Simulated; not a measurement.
Results at the PBE0-D4/def2-TZVP geometry: size of the dipole moment (PBE/def2-TZVPP) 1.20 D; zero-point energy (PBE0-D4/def2-TZVP) 201.2 kJ/mol; ideal-gas entropy at 298 K and 1 bar (rigid rotor, harmonic PBE0-D4/def2-TZVP) 355 J/(mol·K).

Each molecule was computed in one conformer, which needn't be the lowest.

(1) Which molecule gave them?
A. `C[O][Al][CH3]`•
B. `[CH2][Al]([CH3])[OH]`•
C. `C=[CH][SnH2]`•
D. `C[S][SnH2]`•

## Answers

(1) A. The others give `[CH2][Al]([CH3])[OH]`•: 1.29, 188.9, 354; `C=[CH][SnH2]`•: 0.75, 141.0, 314; `C[S][SnH2]`•: 1.45, 134.0, 339.

Wall times of runs on species here: PBE0-D4/def2-TZVP vibrational analysis (4 runs), 28 s to 1.7 min each. They ran on 4 threads of Arm Neoverse V2 (where recorded). Some shared hosts; development build.
